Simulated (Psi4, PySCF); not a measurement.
H$_{4}$FGaS (SMILES S.[F][GaH2]), singlet, geometry from GFN2-xTB (such geometries of metal compounds can be far from the true shape). Base run: BLYP/6-31G, TDA (PySCF).

The PySCF input:
```python
from pyscf import gto, scf, dft, tdscf

mol = gto.Mole()
mol.atom = '''
    Ga    0.755697    0.218595   -0.214781
    H     1.497124    0.824491    0.986218
    H     1.319414   -0.801375   -1.216347
    F    -0.444013    1.298334   -0.917527
    S    -1.172590   -1.092284    0.889569
    H    -1.710337    0.084941    1.214117
    H    -1.775242   -1.092974   -0.301127
'''
mol.basis = '6-31g'
mol.charge = 0
mol.spin = 0
mol.verbose = 3
mol.build()

mf = dft.RKS(mol)
mf.xc = 'blyp'
mf.kernel()
td = mf.TDA()
td.nstates = 5
td.kernel()
td.analyze()
```

Programs used: Psi4, PySCF; a row that names a program was run with it.

Variants of this job, named by their change:

| change | first excitation (eV) | oscillator strength of the first | second (eV) |
|---|---|---|---|
| base | 5.56 | 0.001 | 5.60 |
| functional = bhandhlyp | 7.30 | 0.000 | 7.63 |
| states = triplets | 5.48 | - | 5.55 |
| functional = hf | 8.12 | 0.001 | 8.32 |
| nstates = 15 | 5.56 | 0.001 | 5.60 |
| functional = lc_wpbe | 7.27 | 0.000 | 7.69 |
| response = full linear response | 5.56 | 0.001 | 5.60 |
| functional = wb97x | 7.14 | 0.000 | 7.56 |
| conv_tol = 1e-3 | 5.56 | 0.001 | 5.60 |
| functional = m062x | 6.91 | 0.000 | 7.38 |
| code = psi4 | 5.56 | 0.001 | 5.60 |

An iterative solver can miss low states, so a row lists the states that it found.
